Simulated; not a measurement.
Geometry optimisation, DFT PBEsol, scalar-relativistic, plane waves, PAW.

Input:

```yaml
crystal:
  lattice:
    - [7.67918, 0.0, 0.0]
    - [0.0, 15.358359, 0.0]
    - [0.0, 0.0, 19.2555]
  atoms:
    - { symbol: H, position: [0.40939201, 0.0, 0.05193321] }
    - { symbol: H, position: [0.09060797, 0.0, 0.05193321] }
    - { symbol: H, position: [0.90939198, 0.0, 0.05193321] }
    - { symbol: H, position: [0.59060795, 0.0, 0.05193321] }
    - { symbol: H, position: [0.40939201, 0.25, 0.05193321] }
    - { symbol: H, position: [0.09060797, 0.25, 0.05193321] }
    - { symbol: H, position: [0.90939198, 0.25, 0.05193321] }
    - { symbol: H, position: [0.59060795, 0.25, 0.05193321] }
    - { symbol: H, position: [0.40939201, 0.50000001, 0.05193321] }
    - { symbol: H, position: [0.09060797, 0.50000001, 0.05193321] }
    - { symbol: H, position: [0.90939198, 0.50000001, 0.05193321] }
    - { symbol: H, position: [0.59060795, 0.50000001, 0.05193321] }
    - { symbol: H, position: [0.40939201, 0.75000001, 0.05193321] }
    - { symbol: H, position: [0.09060797, 0.75000001, 0.05193321] }
    - { symbol: H, position: [0.90939198, 0.75000001, 0.05193321] }
    - { symbol: H, position: [0.59060795, 0.75000001, 0.05193321] }
    - { symbol: Si, position: [0.24999999, 0.0, 0.09688141] }
    - { symbol: Si, position: [0.74999997, 0.0, 0.09688141] }
    - { symbol: Si, position: [0.24999999, 0.25, 0.09688141] }
    - { symbol: Si, position: [0.74999997, 0.25, 0.09688141] }
    - { symbol: Si, position: [0.24999999, 0.50000001, 0.09688141] }
    - { symbol: Si, position: [0.74999997, 0.50000001, 0.09688141] }
    - { symbol: Si, position: [0.24999999, 0.75000001, 0.09688141] }
    - { symbol: Si, position: [0.74999997, 0.75000001, 0.09688141] }
    - { symbol: Si, position: [0.24999999, 0.125, 0.16738075] }
    - { symbol: Si, position: [0.74999997, 0.125, 0.16738075] }
    - { symbol: Si, position: [0.24999999, 0.37500001, 0.16738075] }
    - { symbol: Si, position: [0.74999997, 0.37500001, 0.16738075] }
    - { symbol: Si, position: [0.24999999, 0.62500001, 0.16738075] }
    - { symbol: Si, position: [0.74999997, 0.62500001, 0.16738075] }
    - { symbol: Si, position: [0.24999999, 0.87500002, 0.16738075] }
    - { symbol: Si, position: [0.74999997, 0.87500002, 0.16738075] }
    - { symbol: Si, position: [0.0, 0.125, 0.23788009] }
    - { symbol: Si, position: [0.49999998, 0.125, 0.23788009] }
    - { symbol: Si, position: [0.0, 0.37500001, 0.23788009] }
    - { symbol: Si, position: [0.49999998, 0.37500001, 0.23788009] }
    - { symbol: Si, position: [0.0, 0.62500001, 0.23788009] }
    - { symbol: Si, position: [0.49999998, 0.62500001, 0.23788009] }
    - { symbol: Si, position: [0.0, 0.87500002, 0.23788009] }
    - { symbol: Si, position: [0.49999998, 0.87500002, 0.23788009] }
    - { symbol: Si, position: [0.0, 0.0, 0.30837942] }
    - { symbol: Si, position: [0.49999998, 0.0, 0.30837942] }
    - { symbol: Si, position: [0.0, 0.25, 0.30837942] }
    - { symbol: Si, position: [0.49999998, 0.25, 0.30837942] }
    - { symbol: Si, position: [0.0, 0.50000001, 0.30837942] }
    - { symbol: Si, position: [0.49999998, 0.50000001, 0.30837942] }
    - { symbol: Si, position: [0.0, 0.75000001, 0.30837942] }
    - { symbol: Si, position: [0.49999998, 0.75000001, 0.30837942] }
    - { symbol: Si, position: [0.24999999, 0.04845345, 0.37680143] }
    - { symbol: Si, position: [0.74999997, 0.04845345, 0.37680143] }
    - { symbol: Si, position: [0.24999999, 0.20154656, 0.35810548] }
    - { symbol: Si, position: [0.74999997, 0.20154656, 0.35810548] }
    - { symbol: Si, position: [0.24999999, 0.54845346, 0.37680143] }
    - { symbol: Si, position: [0.74999997, 0.54845346, 0.37680143] }
    - { symbol: Si, position: [0.24999999, 0.70154657, 0.35810548] }
    - { symbol: Si, position: [0.74999997, 0.70154657, 0.35810548] }
    - { symbol: S, position: [0.74999997, 0.87500002, 0.36070214] }
    - { symbol: H, position: [1.08333328, 0.8171822, 0.36070214] }
    - { symbol: H, position: [0.8848722, 0.92862125, 0.38147542] }
basis:
  ecutwfc: 420.0
kpoints:
  mp_grid: { grid: [2, 1, 1] }
hamiltonian:
  xc: pbesol
  pseudopotentials: { kind: paw, paw: { folder: soft_1 } }
scf:
  occupations: { method: gaussian, width: 0.02 }
  lower_state_search: "off"
relax:
  f_tol: 0.03
  max_steps: 60
  adjacent_minimum: "off"
  constraints:
    - { sites: [0, 1, 2, 3, 4, 5, 6, 7, 8, 9, 10, 11, 12, 13, 14, 15, 16, 17, 18, 19, 20, 21, 22, 23] }
```

Launched with:

```bash
$ dft run input.yaml --threads 4 --pin off --max-ram 10240MiB --backend cpu --events-out ev --progress --plain --runs-dir out
```

Question: Where does it end, and by what steps?

Answer: The run converged. The force dipped under the threshold on the way, but the program's further checks kept it going. Limits of this set-up: coarse k mesh, thin slab, slab without dipole correction, no dispersion correction for a molecule that may bind weakly, PAW files made for another functional, a typed lattice constant that wasn't relaxed here. After 30 steps the energy has fallen by 4.864 eV; H59 moved furthest, 4.25 Å.

```
step  energy less start (eV)  largest force component (eV/Å)  accepted
   0                  0.0000                           1.476       yes
   2                 -2.1391                           0.910       yes
   4                 -3.2212                           0.852       yes
   6                 -3.7377                           0.481       yes
   8                 -4.2127                           0.335       yes
  10                 -4.5511                           0.121       yes
  12                 -4.6803                           0.125       yes
  14                 -4.7449                           0.076       yes
  16                 -4.7714                           0.385       yes
  18                 -4.8079                           0.543       yes
  20                 -4.8362                           0.412       yes
  22                 -4.8504                           0.129       yes
  24                 -4.8611                           0.139       yes
  26                 -4.8636                           0.057       yes
  28                 -4.8641                           0.018       yes
  30                 -4.8645                           0.016       yes
```

```xyz
59
Lattice="7.6792 0.0000 0.0000 0.0000 15.3584 0.0000 0.0000 0.0000 19.2555" Properties=species:S:1:pos:R:3
H 3.144 0.000 1.000
H 0.696 0.000 1.000
H 6.983 0.000 1.000
H 4.535 0.000 1.000
H 3.144 3.840 1.000
H 0.696 3.840 1.000
H 6.983 3.840 1.000
H 4.535 3.840 1.000
H 3.144 7.679 1.000
H 0.696 7.679 1.000
H 6.983 7.679 1.000
H 4.535 7.679 1.000
H 3.144 11.519 1.000
H 0.696 11.519 1.000
H 6.983 11.519 1.000
H 4.535 11.519 1.000
Si 1.920 0.000 1.865
Si 5.759 0.000 1.865
Si 1.920 3.840 1.865
Si 5.759 3.840 1.865
Si 1.920 7.679 1.865
Si 5.759 7.679 1.865
Si 1.920 11.519 1.865
Si 5.759 11.519 1.865
Si 1.915 1.921 3.154
Si 5.753 1.922 3.153
Si 1.907 5.754 3.260
Si 5.746 5.752 3.261
Si 1.989 9.594 3.165
Si 5.835 9.611 3.141
Si 1.916 13.430 3.257
Si 5.751 13.441 3.245
Si -0.007 1.855 4.454
Si 3.835 1.860 4.457
Si -0.018 5.781 4.650
Si 3.825 5.788 4.649
Si 0.071 9.497 4.502
Si 3.938 9.526 4.435
Si -0.014 13.470 4.640
Si 3.837 13.464 4.637
Si -0.017 0.075 5.970
Si 3.833 0.071 5.962
Si -0.011 3.768 5.911
Si 3.832 3.776 5.916
Si -0.107 7.723 6.003
Si 3.852 7.757 5.967
Si -0.328 11.431 5.835
Si 3.866 11.424 5.830
Si 1.912 0.484 7.282
Si 5.746 0.484 7.296
Si 1.913 2.646 6.526
Si 5.749 2.643 6.531
Si 1.881 8.217 7.211
Si 5.706 8.146 7.395
Si 1.930 10.284 6.265
Si 5.588 10.525 7.168
S 5.580 11.606 9.038
H 8.471 11.390 6.997
H 6.399 10.719 9.662
```

Whether the end is a true minimum wasn't checked by a vibrational analysis.

Time of the run: 4.4 min on 4 threads of Arm Neoverse V2, with other jobs on the host, peak memory 3.6 GiB.
